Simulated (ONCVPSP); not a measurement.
**Logarithmic derivatives: lithium (Li), ONCV**

Li (Z = 3), optimised norm-conserving Vanderbilt (ONCV), made with ONCVPSP 4.0.1 (PBE, scalar-relativistic). Core [He], reference 2s1. Waves: 2s: rc 2.82 bohr, ncon 5, nbas 10, qcut 2.7 1/bohr, 2 projectors, debl 3 Ha; p scattering state at 0.03 Ha: rc 2.66 bohr, ncon 4, nbas 7, qcut 2.9 1/bohr, 2 projectors, debl 3 Ha. Local part: polynomial inside 1.74 bohr (lpopt 5, dvloc0 0 Ha). Core correction: Teter function, fcfact 1.5, rcfact 1.15.

In the p channel the program set the typed energies aside and used 0.050, 3.050 Ha.

The phase is arctan(r·R′/R) of the radial function R(r), unwrapped; energies in Ha, scanned from -2 to 5 Ha. A pole is an energy at which the radial function vanishes at the test radius. The pseudo phase is shifted by a multiple of π to meet the all-electron one at the reference energy, and phase errors are pseudo minus all-electron; the curves can meet again beyond the range given. Levels narrower than the energy grid can be missing from the lists of poles. Where the grid stepped over a known ghost or core level, its pole and its step of π were put in at the level’s energy.

| channel | radius (bohr) | reference energy (Ha) | poles, all-electron | poles, pseudo | unbroken range about the reference energy with phases within 0.05 rad | phase error 1 Ha above the reference energy (rad) |
| --- | --- | --- | --- | --- | --- | --- |
| s | 2.86 | -0.11 | -1.91, 0.61, 3.23 | 0.59, 3.21, 4.38 | -1.9 to 1.2 | -0.019 |
| p | 2.71 | 0.05 | 0.62, 2.94 | 0.63, 2.94 | below 1.1 | +0.029 |

Phases in the s channel:

```json
{"E (Ha)": "-1.98", "all-electron": "4.474", "pseudo": "1.340"}
{"E (Ha)": "-1.62", "all-electron": "1.308", "pseudo": "1.304"}
{"E (Ha)": "-1.26", "all-electron": "1.250", "pseudo": "1.248"}
{"E (Ha)": "-0.90", "all-electron": "1.144", "pseudo": "1.142"}
{"E (Ha)": "-0.54", "all-electron": "0.863", "pseudo": "0.860"}
{"E (Ha)": "-0.18", "all-electron": "-0.332", "pseudo": "-0.333"}
{"E (Ha)": "0.18", "all-electron": "-1.288", "pseudo": "-1.290"}
{"E (Ha)": "0.54", "all-electron": "-1.540", "pseudo": "-1.548"}
{"E (Ha)": "0.90", "all-electron": "-1.699", "pseudo": "-1.718"}
{"E (Ha)": "1.26", "all-electron": "-1.960", "pseudo": "-2.040"}
{"E (Ha)": "1.62", "all-electron": "-3.333", "pseudo": "-3.654"}
{"E (Ha)": "1.98", "all-electron": "-4.363", "pseudo": "-4.399"}
{"E (Ha)": "2.34", "all-electron": "-4.554", "pseudo": "-4.561"}
{"E (Ha)": "2.70", "all-electron": "-4.637", "pseudo": "-4.638"}
{"E (Ha)": "3.06", "all-electron": "-4.690", "pseudo": "-4.691"}
{"E (Ha)": "3.42", "all-electron": "-4.736", "pseudo": "-4.748"}
{"E (Ha)": "3.78", "all-electron": "-4.784", "pseudo": "-5.009"}
{"E (Ha)": "4.14", "all-electron": "-4.852", "pseudo": "-7.795"}
{"E (Ha)": "4.50", "all-electron": "-5.000", "pseudo": "-7.872"}
{"E (Ha)": "4.86", "all-electron": "-5.778", "pseudo": "-7.916"}
```

The ONCVPSP run behind this needed 2.4 s of wall time on one thread (processor not recorded).
